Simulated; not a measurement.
Problem. Isoelectronic series with 73 electrons, each ion in its NIST ground configuration. All-electron calculation, scalar-relativistic Kohn-Sham, LDA (Slater exchange, Perdew-Wang correlation), spin-polarised, spherical densities, finite nucleus; open shells are filled with parallel spins first (spin-orbit coupling, left out, can overturn this in heavy ions); Fermi nuclear charge, rms radius of each element as measured or else 0.836 A^(1/3) + 0.57 fm. Program: a radial shooting solver on a logarithmic mesh with Libxc functionals. Total energies (hartree) and orbital eigenvalues (eV) (* marks an orbital that is empty in some or all of the ions):

ion        configuration  E (hartree)   5d down*      5d up   6s down*     6s up*    4f down
Ta     [Xe] 4f14 5d3 6s2  -15593.1192    -2.8447    -4.3343    -4.9682    -6.0112   -24.5729
Bi10+      [Xe] 4f14 5d5  -21484.2222  -172.7450  -177.6815  -135.0216  -138.3659  -316.6634
Ra15+      [Xe] 4f14 5d5  -24879.1654  -312.7782  -318.6006  -242.1714  -246.0656  -544.0521
Np20+      [Xe] 4f14 5d5  -28597.1902  -483.4983  -490.1576  -374.5273  -378.9847  -817.4638
Cf25+      [Xe] 4f14 5d5  -32660.2268  -684.0318  -691.5071  -532.4507  -537.4983  -1135.398
Lr30+      [Xe] 4f14 5d5  -37096.7284  -913.9845  -922.2689  -716.9110  -722.5872  -1497.000
Hs35+      [Xe] 4f14 5d5  -41943.8531  -1173.197  -1182.293  -929.4226  -935.7774  -1901.724

Estimate the row of Pt5+ ([Xe] 4f14 5d5).

Solution. E (hartree) -18393.3956; 5d down* -65.5542; 5d up -69.4798; 6s down* -53.7481; 6s up* -56.5294; 4f down -138.4840.

Run times: 8 timed runs behind this took 0.27 to 0.38 s of wall time each (median 0.29 s), on one thread (processor not recorded).
